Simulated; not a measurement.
Q: Species: Rf I. Configuration: [Rn] 5f14 6d2 7s2. Method: scalar-relativistic Kohn-Sham, PBE, spin-unpolarised, spherical densities, point nucleus; hard spherical wall at 8 bohr; computed with a radial shooting solver on a logarithmic mesh with Libxc functionals. Some entries of the table are withheld. Estimate them.

| orbital | occ. | eigenvalue (hartree) | <1/r> (bohr^-1) | r(max) (bohr) |
|---|---|---|---|---|
| 1s | 2 | -5818.021 | 158.3 | 0.006308 |
| 2s | 2 | -1143.260 | 37.30 | 0.03932 |
| 2p | 6 | -896.9740 | 28.35 | 0.03521 |
| 3s | 2 | -299.4857 | 13.49 | 0.1126 |
| 3p | 6 | -233.0530 | 11.04 | 0.1191 |
| 3d | 10 | (1) | 10.07 | 0.09805 |
| 4s | 2 | -81.60839 | 5.905 | 0.2497 |
| 4p | 6 | -60.07738 | 4.963 | 0.2740 |
| 4d | 10 | -42.51435 | 4.466 | 0.2764 |
| 4f | 14 | -25.21988 | 4.123 | 0.2350 |
| 5s | 2 | -19.31752 | 2.754 | 0.5041 |
| 5p | 6 | -12.34231 | 2.302 | 0.5696 |
| 5d | 10 | -6.20713 | 1.942 | 0.6318 |
| 6s | 2 | -2.83450 | (2) | 1.043 |
| 6p | 6 | -1.20824 | 0.8871 | 1.282 |
| 5f | 14 | -0.62250 | 1.406 | (3) |
| 7s | 2 | -0.20236 | 0.3860 | 2.764 |
| 6d | 2 | -0.06216 | 0.4754 | 1.957 |
| 7p | 0 | -0.00848 | 0.2807 | 3.991 |
| 7d | 0 | 0.20947 | 0.2923 | 5.547 |
| 6f | 0 | 0.24959 | 0.2160 | (4) |

A: 
(1) 3d eigenvalue (hartree): -186.9776
(2) 6s <1/r> (bohr^-1): 1.176
(3) 5f r(max) (bohr): 0.7414
(4) 6f r(max) (bohr): 5.239

The calculation behind this took 0.37 s of wall time on one thread (processor not recorded).
